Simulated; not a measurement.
**Cost against result**

Saddle point of C₂H₆BFO, closed shell (C₂H₆BFO ([CH3][O][B]([CH3])[F]) → CH₂BFO ([F][B]1[CH2][O]1) + CH₄; bonds formed: B1–C4, C2–H5; bonds broken: B1–C2, C4–H5), PBE0-D4/def2-TZVP structure:

B1  (-0.498, -0.317, 0.351)
C2  (1.242, -0.107, 0.569)
O3  (-0.839, -1.050, -0.790)
C4  (-1.097, 0.335, -0.988)
H5  (0.245, 0.676, 0.019)
F6  (-1.093, -0.374, 1.564)
H7  (1.591, 0.652, 1.268)
H8  (1.856, -0.145, -0.329)
H9  (1.300, -1.075, 1.072)
H10  (-0.563, 0.778, -1.828)
H11  (-2.143, 0.627, -0.908)
(Å)

Barriers are electronic and count from the start structure reached by relaxing down the imaginary mode.

Program: an electronic-structure code. Basis: as named in each row. Cores are frozen in the correlated methods. B3LYP uses VWN-RPA correlation. Extrapolation: Hartree–Fock as exp(−7.88 √X), correlation as X^−2.97.

Times are rough, for one single point on 4 threads of a shared host (Arm Neoverse V1).

The estimate by CCSD(T) at an estimated basis limit (MP2 extrapolated from triple and quadruple zeta, plus CCSD(T) − MP2 in triple zeta) is 84.27 kcal/mol.

```json
{"method": "HF", "basis": "STO-3G", "time (s)": "under 1", "barrier (kcal/mol)": "145.70", "method less estimate": "61.43"}
{"method": "PBE-D4", "basis": "STO-3G", "time (s)": "under 1", "barrier (kcal/mol)": "107.14", "method less estimate": "22.87"}
{"method": "SPW92", "basis": "def2-SVP", "time (s)": "under 1", "barrier (kcal/mol)": "65.92", "method less estimate": "-18.36"}
{"method": "B3LYP-D4", "basis": "6-31G", "time (s)": "under 1", "barrier (kcal/mol)": "94.59", "method less estimate": "10.32"}
{"method": "PBE-D4", "basis": "def2-SVP", "time (s)": "under 1", "barrier (kcal/mol)": "70.37", "method less estimate": "-13.91"}
{"method": "PBE0-D4", "basis": "def2-SVP", "time (s)": "under 1", "barrier (kcal/mol)": "76.62", "method less estimate": "-7.66"}
{"method": "SPW92", "basis": "def2-TZVPP", "time (s)": "1", "barrier (kcal/mol)": "67.83", "method less estimate": "-16.44"}
{"method": "PBE-D4", "basis": "def2-TZVPP", "time (s)": "2", "barrier (kcal/mol)": "71.96", "method less estimate": "-12.31"}
{"method": "BLYP-D4", "basis": "def2-TZVPP", "time (s)": "2", "barrier (kcal/mol)": "79.77", "method less estimate": "-4.50"}
{"method": "B3LYP-D4", "basis": "def2-TZVPP", "time (s)": "2", "barrier (kcal/mol)": "83.91", "method less estimate": "-0.36"}
{"method": "BHLYP-D4", "basis": "def2-TZVPP", "time (s)": "2", "barrier (kcal/mol)": "91.48", "method less estimate": "7.21"}
{"method": "PBE0-D4", "basis": "def2-TZVPP", "time (s)": "2", "barrier (kcal/mol)": "77.73", "method less estimate": "-6.54"}
{"method": "CAM-B3LYP-D4", "basis": "def2-TZVPP", "time (s)": "2", "barrier (kcal/mol)": "86.02", "method less estimate": "1.74"}
{"method": "wB97M-V", "basis": "def2-SVP", "time (s)": "3", "barrier (kcal/mol)": "81.14", "method less estimate": "-3.14"}
{"method": "r2SCAN-D4", "basis": "def2-TZVPP", "time (s)": "4", "barrier (kcal/mol)": "76.86", "method less estimate": "-7.41"}
{"method": "r2SCAN0-D4", "basis": "def2-TZVPP", "time (s)": "4", "barrier (kcal/mol)": "80.92", "method less estimate": "-3.35"}
{"method": "B2PLYP", "basis": "def2-TZVPP", "time (s)": "4", "barrier (kcal/mol)": "84.59", "method less estimate": "0.32"}
{"method": "CCSD(T)", "basis": "def2-SVP", "time (s)": "5", "barrier (kcal/mol)": "85.32", "method less estimate": "1.05"}
{"method": "PBE-QIDH", "basis": "def2-TZVPP", "time (s)": "5", "barrier (kcal/mol)": "81.91", "method less estimate": "-2.36"}
{"method": "RPA on PBE", "basis": "def2-TZVPP", "time (s)": "5", "barrier (kcal/mol)": "82.99", "method less estimate": "-1.29"}
{"method": "wB97X-V", "basis": "def2-TZVPP", "time (s)": "6", "barrier (kcal/mol)": "83.24", "method less estimate": "-1.03"}
{"method": "wB97M-V", "basis": "def2-TZVPP", "time (s)": "7", "barrier (kcal/mol)": "82.67", "method less estimate": "-1.60"}
{"method": "B97M-V", "basis": "def2-TZVPP", "time (s)": "8", "barrier (kcal/mol)": "79.90", "method less estimate": "-4.37"}
{"method": "MP2", "basis": "def2-QZVPP", "time (s)": "20", "barrier (kcal/mol)": "81.34", "method less estimate": "-2.94"}
{"method": "CCSD(T)", "basis": "def2-TZVPP", "time (s)": "130", "barrier (kcal/mol)": "84.00", "method less estimate": "-0.27"}
```

All methods are single points on the PBE0-D4 structures.

The T1 diagnostic stays at or below 0.014.

Labels in which every atom is bracketed show which atoms are joined, not bond orders.
